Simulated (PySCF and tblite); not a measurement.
3 regioisomers of C₈H₄F₂O₂:

```json
{"isomer": "A", "SMILES": "[cH:1]1[cH:2][o:3][c:4](-[c:7]2[o:8][cH:9][cH:10][c:11]2[F:12])[c:5]1[F:6]"}
{"isomer": "B", "SMILES": "[c:1]1([F:2])[cH:3][o:4][c:5](-[c:7]2[o:8][cH:9][c:10]([F:11])[cH:12]2)[cH:6]1"}
{"isomer": "C", "SMILES": "[cH:1]1[cH:2][o:3][c:4](-[c:7]2[o:8][cH:9][c:10]([F:11])[cH:12]2)[c:5]1[F:6]"}
```

Computed spectrum of one of them (conformer average at 298.15 K; GFN2-xTB geometries, energies OPBE/pcSseg-1 (IEF-PCM, dimethylsulfoxide), starting guess huckel (D3(BJ) added where defined), GIAO shieldings OPBE/pcSseg-1 (IEF-PCM, dimethylsulfoxide), starting guess huckel; references on GFN2-xTB geometries), in ppm: ¹H (against TMS): 7.63 (1H), 7.54 (1H), 6.86 (1H), 6.84 (1H). ¹³C (against TMS): 158.2 (1C), 153.3 (1C), 139.4 (1C), 137.0 (1C), 129.0 (1C), 123.2 (1C), 105.5 (1C), 98.1 (1C). Of the H, only those on carbon are given.

(1) Which isomer is it?

Unscaled ¹⁹F shifts at such levels can be off by tens of ppm; differences between conformers or isomers are more reliable. Shifts are unscaled: against experiment ¹³C can be off by 15 ppm or more and ¹H by 0.8 ppm.

## Answers

(1) C. It shows 8 carbon signals, which only C gives by symmetry. Assigned: ¹H (against TMS): 7.63 (H9, 1H), 7.54 (H2, 1H), 6.86 (H12, 1H), 6.84 (H1, 1H). ¹³C (against TMS): 158.2 (C10), 153.3 (C5), 139.4 (C7), 137.0 (C2), 129.0 (C4), 123.2 (C9), 105.5 (C1), 98.1 (C12). For comparison, at another level (GFN2-xTB geometries, energies PBE0/pcSseg-1 (D3(BJ) added where defined), GIAO shieldings PBE0/pcSseg-1) the isomers give: A: ¹H (against TMS): 7.31 (H2/H9, 2H), 6.64 (H1/H10, 2H). ¹³C (against TMS): 158.7 (C5/C11), 143.5 (C2/C9), 136.1 (C4/C7), 110.8 (C1/C10). ¹⁹F (against CFCl3): -173.3 (F6/F12). B: ¹H (against TMS): 7.48 (H3/H9, 2H), 6.89 (H6/H12, 2H). ¹³C (against TMS): 165.9 (C1/C10), 150.4 (C5/C7), 131.1 (C3/C9), 105.0 (C6/C12). ¹⁹F (against CFCl3): -178.4 (F2/F11). C: ¹H (against TMS): 7.51 (H9, 1H), 7.29 (H2, 1H), 6.81 (H12, 1H), 6.65 (H1, 1H). ¹³C (against TMS): 166.0 (C10), 160.4 (C5), 148.6 (C7), 143.7 (C2), 137.7 (C4), 130.2 (C9), 110.9 (C1), 104.2 (C12). ¹⁹F (against CFCl3): -172.6 (F6), -179.7 (F11).

Run time: the calculation behind this (16 atoms in its input) took 5.1 min of wall time on one thread of Arm Neoverse V1, with a peak memory of 1.3 GiB. The host was shared with other jobs.
